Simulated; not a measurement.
Values are calculated unless marked as measured or tabulated.
Th56+, 34 electrons, occupied as [Ar] 3d10 4s2 4p4 (the NIST ground configuration). Level of theory: Dirac Kohn-Sham, PBE, spin-unpolarised, spherical densities, finite nucleus; open shells fill j = l - 1/2 first; Fermi nuclear charge, rms radius 5.7848 fm (a radial shooting solver on a logarithmic mesh with Libxc functionals).

Normalised radial functions P(r) = r R(r) (large component), r in bohr:

r           3p1/2    4p3/2
0.001133   0.1012   0.0085
0.001277   0.1135   0.0106
0.00144    0.1274   0.0132
0.001624   0.1433   0.0164
0.001831   0.1614   0.0204
0.002064   0.1821   0.0253
0.002309   0.2041   0.0309
0.002603   0.2310   0.0383
0.002935   0.2618   0.0473
0.003309   0.2972   0.0583
0.003731   0.3377   0.0717
0.004207   0.3840   0.0880
0.004743   0.4368   0.1076
0.005348   0.4969   0.1312
0.005981   0.5601   0.1574
0.006744   0.6362   0.1904
0.007604   0.7213   0.2294
0.008573   0.8155   0.2747
0.009666   0.9187   0.3271
0.0109     1.0300   0.3866
0.01229    1.1479   0.4533
0.01385    1.2695   0.5265
0.0155     1.3829   0.5996
0.01747    1.4988   0.6809
0.0197     1.6018   0.7620
0.02221    1.6823   0.8379
0.02504    1.7288   0.9024
0.02824    1.7283   0.9473
0.03184    1.6664   0.9630
0.0359     1.5294   0.9391
0.04015    1.3229   0.8716
0.04527    1.0101   0.7422
0.05104    0.6013   0.5483
0.05755    0.1048   0.2900
0.06489   -0.4592  -0.0240
0.07316   -1.0579  -0.3739
0.08249   -1.6468  -0.7275
0.093     -2.1735  -1.0411
0.104     -2.5615  -1.2525
0.1173    -2.8224  -1.3426
0.1322    -2.8944  -1.2502
0.1491    -2.7727  -0.9541
0.1681    -2.4808  -0.4668
0.1895    -2.0680   0.1601
0.2137    -1.5989   0.8382
0.241     -1.1398   1.4568
0.2695    -0.7673   1.8847
0.3039    -0.4569   2.1086
0.3426    -0.2442   2.0658
0.3863    -0.1156   1.7953
0.4356    -0.0478   1.3875
0.4911    -0.0170   0.9505
0.5537    -0.0051   0.5725
0.6243    -0.0013   0.2997
0.6983    -0.0003   0.1425
0.7873    0.0000   0.0545
0.8877    0.0000   0.0173
1.001     0.0000   0.0044

3p1/2: eigenvalue -7788.6 eV, 1 radial node at r = 0.0589 bohr, <r> = 0.141 bohr, 90 % of the charge inside 0.212 bohr. 4p3/2: eigenvalue -3489.4 eV, 2 radial nodes at r = 0.0643, 0.184 bohr, <r> = 0.317 bohr, 90 % of the charge inside 0.453 bohr.

Timing: the run behind this needed 0.07 s of wall time on one thread (processor not recorded).
